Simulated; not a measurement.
Two structures of C3H11AlS, singlet, reached by relaxing down either side of one saddle point (PBE0-D4/def2-TZVP). Energies are electronic, without zero-point energy. Computed with an electronic-structure code (basis: def2-TZVPP and def2-QZVPP); correlated methods freeze the cores. Extrapolation: Hartree–Fock as exp(−7.88 √X), correlation as X^−2.97. First:

Al1  (-0.130, 0.120, -0.244)
C2  (0.566, 1.702, 0.708)
C3  (0.872, -0.542, -1.808)
C4  (-2.059, -0.273, -0.112)
H5  (1.915, -1.275, 1.563)
S6  (0.657, -1.724, 1.408)
H7  (0.328, 2.616, 0.151)
H8  (0.130, 1.826, 1.705)
H9  (1.656, 1.686, 0.822)
H10  (0.590, -1.561, -2.094)
H11  (0.670, 0.092, -2.680)
H12  (1.957, -0.526, -1.661)
H13  (-2.624, 0.392, -0.775)
H14  (-2.460, -0.116, 0.895)
H15  (-2.305, -1.296, -0.413)
H16  (0.237, -1.122, 2.533)
(Å)

Second:

```json
{"atom": "Al1", "x (Å)": "-0.1572", "y (Å)": "-0.9613", "z (Å)": "-0.2039"}
{"atom": "C2", "x (Å)": "0.9060", "y (Å)": "1.8145", "z (Å)": "0.9235"}
{"atom": "C3", "x (Å)": "0.9611", "y (Å)": "-0.6028", "z (Å)": "-1.7580"}
{"atom": "C4", "x (Å)": "-2.0185", "y (Å)": "-0.4132", "z (Å)": "0.0053"}
{"atom": "H5", "x (Å)": "1.1290", "y (Å)": "0.8699", "z (Å)": "1.4257"}
{"atom": "S6", "x (Å)": "0.7225", "y (Å)": "-2.2777", "z (Å)": "1.3264"}
{"atom": "H7", "x (Å)": "-0.0909", "y (Å)": "1.7942", "z (Å)": "0.4785"}
{"atom": "H8", "x (Å)": "0.9356", "y (Å)": "2.6126", "z (Å)": "1.6650"}
{"atom": "H9", "x (Å)": "1.6490", "y (Å)": "2.0017", "z (Å)": "0.1497"}
{"atom": "H10", "x (Å)": "0.7808", "y (Å)": "-1.3510", "z (Å)": "-2.5376"}
{"atom": "H11", "x (Å)": "0.7473", "y (Å)": "0.3755", "z (Å)": "-2.1975"}
{"atom": "H12", "x (Å)": "2.0261", "y (Å)": "-0.6423", "z (Å)": "-1.5154"}
{"atom": "H13", "x (Å)": "-2.2820", "y (Å)": "0.4150", "z (Å)": "-0.6583"}
{"atom": "H14", "x (Å)": "-2.2408", "y (Å)": "-0.1083", "z (Å)": "1.0318"}
{"atom": "H15", "x (Å)": "-2.6896", "y (Å)": "-1.2457", "z (Å)": "-0.2317"}
{"atom": "H16", "x (Å)": "-0.3783", "y (Å)": "-2.2809", "z (Å)": "2.0966"}
```

(1) Which bonds change from the first to the second?

(2) Give the saddle point's structure and its height above each. (An estimate is asked for; the value comes from the calculation.)

No T1 diagnostic of these runs exceeds 0.010.

Answers

(1) C₃H₉Al ([CH3][Al]([CH3])[CH3]) + H₂S → C₂H₇AlS ([CH3][Al]([CH3])[SH]) + CH₄; bonds formed: C2–H5; dative contacts that become bonds: Al1–S6; bonds broken: Al1–C2, H5–S6.

(2) Computed: 0.693 eV above the first and 1.719 eV above the second (CCSD(T) at an estimated basis limit (MP2 extrapolated from triple and quadruple zeta, plus CCSD(T) − MP2 in triple zeta)).
```
16
angstrom
Al -0.0731 -0.2092 -0.2114
C 0.7451 1.4167 0.8168
C 0.9115 -0.5205 -1.8696
C -2.0146 -0.2794 0.0038
H 0.9843 -0.0671 1.3174
S 0.9792 -1.6201 1.4930
H 0.2556 2.0926 0.0969
H 0.3830 1.7260 1.8005
H 1.8145 1.6278 0.7449
H 0.6306 -1.4724 -2.3308
H 0.7097 0.2662 -2.6046
H 1.9935 -0.5418 -1.7082
H -2.5116 0.4231 -0.6743
H -2.3316 -0.0254 1.0198
H -2.4070 -1.2753 -0.2243
H -0.0690 -1.5411 2.3300
```

Exchanges of this kind with a chalcogen hydride build sulfide and selenide films.

Labels in which every atom is bracketed show which atoms are joined, not bond orders.

For scale, one of the runs: CCSD(T)/def2-TZVPP, 331 basis functions, launched by `dft run in.yaml --threads 8 --pin off --events-out ev --progress --plain --max-ram 19148MiB`. Hardware: 8 CPU threads of an Arm Neoverse V1, shared host. Wall time 5 min; peak host memory 14 GiB.
